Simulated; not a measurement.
Here is a job for the program.
Input:
```yaml
crystal:
  periodic: [false, false, false]
  atoms:
    - {symbol: C, position_ang: [-0.00487805, -0.07714410, 0.26394931]}
    - {symbol: C, position_ang: [0.19855614, -0.71836459, -0.91636831]}
    - {symbol: C, position_ang: [-0.06383047, 0.73604089, -0.99191477]}
    - {symbol: C, position_ang: [-0.10307189, -0.06938417, 1.60220965]}
    - {symbol: H, position_ang: [0.40079764, -1.59828163, -1.47223199]}
    - {symbol: H, position_ang: [0.74883323, 1.41662743, -1.23105220]}
    - {symbol: H, position_ang: [-1.02322444, 1.09027825, -1.35918325]}
    - {symbol: H, position_ang: [0.02216024, -0.97349051, 2.17299880]}
    - {symbol: H, position_ang: [-0.30922107, 0.83797828, 2.14221335]}
basis:
  gaussian:
    orbitals: STO-3G
magnetization: {spin_polarized: true, initial_magnetization: 1}
correlation: {method: ccsd_t, electrons: outside_noble_gas}
accuracy: high
```

### Question
What coupled-cluster correlation energy (without the perturbative part) does CCSD(T)/STO-3G give?

### Answer
-0.2511 Eh

### Question
What is the computed T1 diagnostic (CCSD(T)/STO-3G)?

### Answer
0.030

### Question
What total energy does CCSD(T)/STO-3G give?

### Answer
-152.636907 Ha

### Question
Give the SCF-reference <S^2> at the level CCSD(T)/STO-3G.

### Answer
1.033

### Question
What number of basis functions does CCSD(T)/STO-3G give?

### Answer
25
